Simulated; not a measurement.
Results of a calculation; reference values are marked as such.
All-electron atom: Cn in [Rn] 5f14 6d10 7s2 (a chosen configuration; the ground configuration is not known).

Level of theory: scalar-relativistic Kohn-Sham, LDA (Slater exchange, Perdew-Wang correlation), spin-polarised, spherical densities, finite nucleus; Fermi nuclear charge, rms radius 6.07 fm (estimated from 0.836 A^(1/3) + 0.57 fm); hard spherical wall at 4 bohr (a radial shooting solver on a logarithmic mesh with Libxc functionals).

Energy parts (hartree):
total: -46886.5613
kinetic: 62013.4326
electron-nucleus: -124979.2244
Hartree: 16740.4519
exchange-correlation: -661.2214

Orbitals (lengths in bohr, moments of r in powers of bohr; r(max) is where P^2 peaks; r(90%) holds 90 % of the orbital's charge):
| orbital | occ. | eigenvalue (hartree) | r(90%) | r(max) | <r^4> | <r> |
|---|---|---|---|---|---|---|
| 1s | 2 | -7055.966 | 0.0187 | 0.005277 | 6.236e-08 | 0.009816 |
| 2s | 2 | -1435.992 | 0.0653 | 0.03432 | 7.589e-06 | 0.04122 |
| 2p | 6 | -1079.573 | 0.0685 | 0.03186 | 9.219e-06 | 0.04157 |
| 3s | 2 | -384.4381 | 0.159 | 0.09941 | 0.0002705 | 0.1077 |
| 3p | 6 | -289.3610 | 0.176 | 0.1080 | 0.0004019 | 0.1173 |
| 3d | 10 | -231.4915 | 0.167 | 0.08950 | 0.0003246 | 0.1083 |
| 4s | 2 | -109.3812 | 0.328 | 0.2204 | 0.005052 | 0.2296 |
| 4p | 6 | -78.61534 | 0.371 | 0.2469 | 0.008229 | 0.2579 |
| 4d | 10 | -56.61462 | 0.392 | 0.2497 | 0.01002 | 0.2664 |
| 4f | 14 | -36.16949 | 0.384 | 0.2102 | 0.009105 | 0.2528 |
| 5s | 2 | -28.05959 | 0.637 | 0.4389 | 0.07289 | 0.4528 |
| 5p | 6 | -17.79238 | 0.742 | 0.5033 | 0.1340 | 0.5246 |
| 5d | 10 | -9.78547 | 0.853 | 0.5538 | 0.2308 | 0.5923 |
| 6s | 2 | -4.80934 | 1.30 | 0.8714 | 1.290 | 0.9276 |
| 5f | 14 | -2.47438 | 1.07 | 0.6131 | 0.5800 | 0.7103 |
| 6p | 6 | -2.07611 | 1.67 | 1.061 | 3.454 | 1.170 |
| 7s | 2 | -0.16136 | 2.96 | 2.038 | 32.30 | 2.148 |
| 6d | 10 | -0.13756 | 2.50 | 1.400 | 15.15 | 1.677 |
| 7p | 0 | 0.38730 | 3.22 | 2.535 | 50.45 | 2.447 |
| 6f | 0 | 0.97093 | 3.23 | 2.535 | 49.13 | 2.443 |
| 7d | 0 | 1.12101 | 3.38 | 2.919 | 60.97 | 2.467 |

The highest occupied level is 6d at -3.743 eV. The pressure on the wall is 92.7 GPa. The density falls to 0.001 e/bohr^3 at r = 3.64 bohr.

Cost: the run behind this took 0.46 s of wall time on one thread (processor not recorded).
